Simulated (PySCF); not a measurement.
# The 11-electron isoelectronic series, spin-free X2C

Calculated with PySCF 2.14 from differences of total energies of unrestricted determinants, without spin-orbit coupling. Each ion has its own even-tempered basis scaled to its charge (16s12p4d4f for the first); frozen: 1s2. Ionisation energies in eV, correlation energies of the ion in mhartree.

| ion | configuration | UHF | MP2 (outer shells) | CCSD (outer shells) | CCSD(T) (outer shells) | LDA | PBE | PBE0 | E_corr MP2 | E_corr CCSD(T) | NIST (with spin-orbit, Breit and QED) |
| --- | --- | --- | --- | --- | --- | --- | --- | --- | --- | --- | --- |
| Np⁸²⁺ | [Ne] 3s1 (2S) | 12515.8 | 12516.7 | 12516.7 | 12516.7 | 12520.0 | 12528.9 | 12525.7 | -386.9 | -387.5 | 12500 ± 170 (t) |
| Pu⁸³⁺ | [Ne] 3s1 (2S) | 12858.3 | 12859.3 | 12859.3 | 12859.3 | 12862.6 | 12871.7 | 12868.4 | -388.9 | -389.5 | 12840 ± 190 (t) |
| Am⁸⁴⁺ | [Ne] 3s1 (2S) | 13207.9 | 13208.8 | 13208.8 | 13208.8 | 13212.2 | 13221.5 | 13218.2 | -391.1 | -391.7 | 13190 ± 200 (t) |
| Cm⁸⁵⁺ | [Ne] 3s1 (2S) | 13565.2 | 13566.1 | 13566.1 | 13566.1 | 13569.4 | 13579.0 | 13575.6 | -393.3 | -393.8 | 13550 ± 220 (t) |
| Bk⁸⁶⁺ | [Ne] 3s1 (2S) | 13929.0 | 13929.9 | 13929.9 | 13929.9 | 13933.3 | 13943.1 | 13939.7 | -395.5 | -396.0 | 13910 ± 240 (t) |
| Cf⁸⁷⁺ | [Ne] 3s1 (2S) | 14300.2 | 14301.1 | 14301.1 | 14301.1 | 14304.5 | 14314.6 | 14311.1 | -397.8 | -398.3 | 14280 ± 250 (t) |
| Es⁸⁸⁺ | [Ne] 3s1 (2S) | 14679.0 | 14679.9 | 14679.9 | 14679.9 | 14683.3 | 14693.7 | 14690.1 | -400.2 | -400.6 | 14700 ± 300 (t) |
| Fm⁸⁹⁺ | [Ne] 3s1 (2S) | 15065.5 | 15066.5 | 15066.5 | 15066.5 | 15069.9 | 15080.5 | 15076.9 | -402.7 | -403.1 | 15000 ± 300 (t) |
| Md⁹⁰⁺ | [Ne] 3s1 (2S) | 15460.9 | 15461.8 | 15461.8 | 15461.8 | 15465.3 | 15476.2 | 15472.5 | -405.1 | -405.6 | 15400 ± 300 (t) |
| No⁹¹⁺ | [Ne] 3s1 (2S) | 15863.8 | 15864.7 | 15864.7 | 15864.7 | 15868.2 | 15879.4 | 15875.6 | -407.7 | -408.1 | 15800 ± 300 (t) |

Each ion has its own basis, so a series isn't perfectly smooth.

NIST values marked (s) are semi-empirical, (t) theoretical. Open shells are high-spin determinants of the terms that Hund's rules give.
